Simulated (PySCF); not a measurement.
Computed with M06-2X/def2-TZVP // B3LYP-D3(BJ)/def2-TZVP in PySCF 2.14.0. Gas-phase values, no solvent. Delta-SCF ions had no search for a lower state. 

Reference species (SMILES): `C#CN[SiH3]` (neutral, multiplicity 1).

| Property | Result |
|---|---|
| vertical ionisation energy (Delta-SCF) | 8.90 eV |
| S1 oscillator strength | 0.000 |
| HOMO | -7.73 eV |

Changed species: `C(#CN)[SiH3]`.

Question: What does the change do to the vertical ionisation energy (Delta-SCF), S1 oscillator strength and HOMO?

Answer: the vertical ionisation energy (Delta-SCF) goes up by 0.07 eV, to 8.97 eV; the S1 oscillator strength is nearly the same; the HOMO falls by 0.09 eV, to -7.82 eV.
